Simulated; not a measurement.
C2H6ClSi, charge +1, singlet, at a GFN2-xTB geometry (a state made from the parent by changing its charge); the program with MP2/def2-SVP.

The input:
Input:
```yaml
crystal:
  periodic: [false, false, false]
  atoms:
    - {symbol: C, position_ang: [-1.44691649, -1.38485072, 0.44240738]}
    - {symbol: Si, position_ang: [0.04137962, -0.28869987, 0.10930196]}
    - {symbol: C, position_ang: [1.77817706, -0.92630856, 0.43259904]}
    - {symbol: Cl, position_ang: [-0.21902998, 1.52814197, -0.57855555]}
    - {symbol: H, position_ang: [-1.38433811, -1.87347015, 1.41570989]}
    - {symbol: H, position_ang: [-1.52919804, -2.18252101, -0.29754036]}
    - {symbol: H, position_ang: [-2.38007361, -0.81884293, 0.41370956]}
    - {symbol: H, position_ang: [2.53630916, -0.27119096, -0.00102202]}
    - {symbol: H, position_ang: [1.98501940, -0.99768171, 1.50156720]}
    - {symbol: H, position_ang: [1.92891287, -1.92595283, 0.02275415]}
basis:
  gaussian:
    orbitals: def2-SVP
    fitting: {mean_field: cc-pVTZ-JKFIT, correlation: cc-pVTZ-RIFIT}
total_charge: 1
magnetization: {spin_polarized: false}
correlation: {method: mp2}
```

Question: Predict the main parts of the log of this run.

Answer: 
```
Functional definition: HF
580 factors; integrals over basis functions are off by at most 1.3e-1 eV
586 factors; integrals over basis functions are off by at most 1.7e-1 eV
mean field evaluation 1: about -22504.9788 eV, gradient 3.6e1 eV
mean field evaluation 2: about -22507.7464 eV, gradient 1.3e1 eV
mean field evaluation 4: about -22508.2382 eV, gradient 3.3e-1 eV
mean field evaluation 8: about -22508.2391 eV, gradient 1.9e-6 eV
mean field -22508.23911604 eV, -827.1625308821 hartree, gradient 1.9e-6 eV, S^2 0.000000; 0 other end points of the search recorded, 0 dependent functions left out
12 core orbitals not correlated
reference -22508.23911604 eV, -827.1625308821 hartree; 12, 12 occupied and 70, 70 virtual orbitals, 586 factors
second order -13.59084290 eV of doubles, -0.00000000 eV of singles
Total energy: -22521.82995894 eV, -827.6619851466 hartree
```
